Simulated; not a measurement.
Input (r2SCAN/def2-TZVPD):

Input:
```yaml
crystal:
  periodic: [false, false, false]
  atoms:
    - {symbol: Te, position_ang: [0.00000000, 0.00000000, 0.00000000]}
    - {symbol: Cl, position_ang: [0.00000000, 0.00000000, 2.60950906]}
    - {symbol: Cl, position_ang: [-0.00000000, -0.00000000, -2.60950906]}
basis:
  gaussian:
    orbitals: def2-TZVPD
hamiltonian:
  xc: {name: r2SCAN}
total_charge: -1
magnetization: {spin_polarized: true, initial_magnetization: 1}
output: {forces: true}
```

Output:

```
Functional definition: r2SCAN
integrals: 0.08 GiB planned
1009 factors; their error is unknown
mean field: 0.65 GiB planned
mean field evaluation 1: about -32343.7817 eV, gradient 9.2e0 eV
mean field evaluation 2: about -32343.3221 eV, gradient 1.3e1 eV
mean field evaluation 4: about -32344.2187 eV, gradient 5.9e-1 eV
mean field evaluation 8: about -32344.2089 eV, gradient 8.4e-2 eV
mean field evaluation 16: about -32344.2089 eV, gradient 3.1e-5 eV
mean field -32344.20893209 eV, -1188.6277545620 hartree, gradient 3.1e-5 eV, S^2 0.754871; 1 other end points of the search recorded, 0 dependent functions left out
the calculation of the forces begins
reference -32344.20897758 eV, -1188.6277562340 hartree; 30, 29 occupied and 121, 122 virtual orbitals, 1009 factors
Total energy: -32344.20897758 eV, -1188.6277562340 hartree
Atom 0 at     0.000000     0.000000     0.000000 Å, force     0.000000     0.000000    -0.000000 eV/Å
Atom 1 at     0.000000     0.000000     2.609509 Å, force    -0.000000    -0.000000    -0.160487 eV/Å
Atom 2 at    -0.000000    -0.000000    -2.609509 Å, force    -0.000000    -0.000000     0.160487 eV/Å
Dipole moment:    -0.000000    -0.000000    -0.000000 e Å
```
